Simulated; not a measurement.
Isolated molecules relaxed with PBE0-D4/def2-TZVP; ΔE leaves out vibrations. CCSD(T)/CBS is the MP2 limit (def2-TZVPP, def2-QZVPP) plus CCSD(T) − MP2 in def2-TZVPP, frozen cores. This one scheme is used for every species. DFT in def2-TZVPP. Each species was taken in one conformer, which may not be the lowest.

Consider the ligand exchange at the Si–O bond: `CS[Si]O[SiH3]` + NH₃ → `CS[Si]N` + `O[SiH3]`.

**Question.** Is it downhill or uphill in electronic energy at CCSD(T)/CBS, and by how much? (An estimate is asked.)

**Answer.** The program gave: Uphill: ΔE = +37.7 kJ/mol.

**Question.** What do these levels give: revPBE-D4, BLYP, r2SCANh, r2SCAN0, HF/def2-TZVPP, MP2/CBS(def2)? (Estimate.)

**Answer.** The calculation gave: revPBE-D4 34.3, BLYP 37.2, r2SCANh 33.6, r2SCAN0 33.0, HF/def2-TZVPP 38.7, MP2/CBS(def2) 35.4 kJ/mol.

Largest T1 diagnostic among the species: 0.014.

Leaving LDA and LC-ωPBE aside and taking each functional with its dispersion term where it has one, the values, not all of them listed here, spread over 11.3 kJ/mol, from PBE-QIDH to BLYP-D4. The D4 term adds +6.1 kJ/mol with B3LYP and +3.8 kJ/mol with PBE0; it sums over pairs of atoms, weighted by their polarisabilities, and B3LYP, whose exchange is more repulsive, gets the larger term.

B3LYP here is the variant with VWN-RPA as its local correlation; programs differ in this.

Wall times of runs on species here (4 to 11 atoms): revPBE-D4/def2-TZVPP single point (4 runs), 0.56 to 1.6 s each; PBE0-D4/def2-TZVP vibrational analysis (4 runs), 7.5 s to 2.1 min each. They ran on 2 to 4 threads of various AMD EPYC, Arm Neoverse and Intel Xeon processors (where recorded). Some hosts were shared, and the program was a development build.
